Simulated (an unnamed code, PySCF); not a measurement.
System: SbF3 (charge 0, triplet). 
Coordinates optimised at B3LYP-D3(BJ)/def2-TZVP (unnamed code):
```
Sb
F 1 1.9111
F 1 1.9719 2 104.60
F 1 1.9719 2 104.60 3 180.00
```
Charge 0, spin multiplicity 3.

Total electronic energies in hartree. Conventions: valence correlation only, UHF/UKS for unpaired electrons, spin-orbit terms neglected. Frozen are the shells of the preceding noble gas and the d and f shells that filled before the atom's block. Elements after Kr use the def2 effective core potentials (scalar-relativistic). Basis-set limits of correlation are two-point, X^-3; Hartree-Fock from the larger set. The bracket is a focal-point correction in the basis named.

```tsv
level	program	energy (Eh)
HF/def2-TZVPD	PySCF	-537.68619
HF/def2-TZVPPD	unnamed code	-537.68628
PBE-D4/def2-TZVPD	unnamed code + dftd4	-539.62896
revPBE-D4/def2-TZVPD	unnamed code + dftd4	-539.86010
r2SCAN-D4/def2-TZVPD	unnamed code + dftd4	-539.87758
PBE0-D3(BJ)/def2-TZVP	unnamed code + dftd3	-539.61492
BHLYP-D4/def2-TZVPD	unnamed code + dftd4	-539.71504
TPSSh-D4/def2-TZVPD	PySCF + dftd4	-539.81033
r2SCAN0-D4/def2-TZVPD	unnamed code + dftd4	-539.79277
HSE06-D3(BJ)/def2-TZVPD	unnamed code + dftd3	-539.60499
B2GP-PLYP/def2-TZVPD	unnamed code	-539.34370
B2PLYP/def2-TZVPD	unnamed code	-539.46812
MP2/def2-SVP	unnamed code	-537.91268
RI-MP2/CBS(def2-TZVPP,def2-QZVPP)+[CCSD(T)-MP2]/def2-SVP	unnamed code	-538.7328
RI-MP2/CBS(def2-TZVPP,def2-QZVPP)+[CCSD(T)-MP2]/def2-TZVPP	unnamed code	-538.7402
```

Totals of different functionals don't rank their quality; only differences between species are comparable.
